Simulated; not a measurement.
# Strength of the Al–C bond: C4H9Al → C3H6Al + CH3

Gas-phase species: C4H9Al `C=[CH][Al]([CH3])[CH3]`, singlet; C3H6Al `C=[CH][Al][CH3]`, doublet; CH3 (methyl radical) `[CH3]`, doublet. The bond broken is the one whose loss leaves C3H6Al `C=[CH][Al][CH3]`, relaxed to its own shape; its unpaired electron may spread away from that site.

Shapes, held fixed at every level: PBE0-D4/def2-TZVP. Flexible molecules stand in one conformer, not always the lowest. Programs: an electronic-structure code. Electronic energies: no zero-point or thermal term.

| level | kind | ΔE (kJ/mol) | less CCSD(T)/CBS estimate | core time (sum over the molecules) |
| --- | --- | --- | --- | --- |
| HF/def2-SVP | Hartree–Fock | +253.3 | -111.6 | – |
| SPW92/def2-TZVPP | LDA | +403.8 | +38.9 | 9.3 s |
| r2SCAN-D4/def2-TZVPP | meta-GGA | +335.3 | -29.6 | 31 s |
| BHLYP-D4/def2-TZVPP | global hybrid | +341.4 | -23.5 | 21 s |
| wB97M-V/def2-TZVPP | range-separated hybrid | +373.5 | +8.6 | 69 s |
| wB97X-V/def2-TZVPP | range-separated hybrid | +368.5 | +3.6 | 52 s |
| CCSD(T)/CBS estimate | coupled cluster or CI | +364.9 | 0.0 | – |

The highest level, CCSD(T)/CBS estimate, gives ΔE = +364.9 kJ/mol; the levels span +253.3 to +403.8. The column of differences is taken from that level and isn't an error. Hartree–Fock misses the correlation of the pair that is broken and comes out low. No measured value is set beside it here. Spin contamination: C3H6Al (⟨S²⟩ up to 0.78). Open shells run unrestricted. The CBS estimate extrapolates MP2 from def2-TZVPP and def2-QZVPP and adds CCSD(T) − MP2 in the triple-zeta set, cores frozen. Core time is wall time times threads, on shared x86 and Arm servers, and rough.

Time and hardware: 26 timed runs behind this (inputs of 4 to 14 atoms) took 0.25 s to 2.8 min of wall time each (median 3.2 s), on 2 to 4 threads of Arm Neoverse V2 or Intel Xeon 6975P-C (where recorded). Among them: BHLYP-D4/def2-TZVPP single point (3 runs), 0.35 to 2.8 s each; CCSD(T)/def2-TZVPP single point (3 runs), 1.1 s to 2.8 min each. The times give a sense of scale, and aren't a controlled comparison. Some hosts were shared, so the times are rough. The program was a development build.
